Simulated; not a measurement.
Results at the PBE0-D4/def2-TZVP geometry: HOMO–LUMO gap (PBE0/def2-TZVPP) 6.70 eV; size of the dipole moment (PBE/def2-TZVPP) 0.60 D; HOMO energy (ωB97M-V/def2-TZVPP) -10.32 eV.

(1) Which molecule gave them?
A. `[Cl][Al]([Cl])[I]`
B. `C[N](C)[AlH2]`
C. `C[CH](C)[Al]([CH3])[Br]`
D. `CC[O][Al]([F])[F]`

Answers

(1) A. The others give `C[N](C)[AlH2]`: 5.72, 1.18, -8.76; `CC[O][Al]([F])[F]`: 7.73, 2.28, -10.99; `C[CH](C)[Al]([CH3])[Br]`: 6.41, 2.11, -9.42.

Wall times of runs on species here: PBE0-D4/def2-TZVP vibrational analysis (4 runs), 55 s to 5.2 min each. They ran on 2 to 4 threads of Arm Neoverse V2 (where recorded), plus one NVIDIA H100 GPU for one of the runs. Some shared hosts and GPUs; development build.
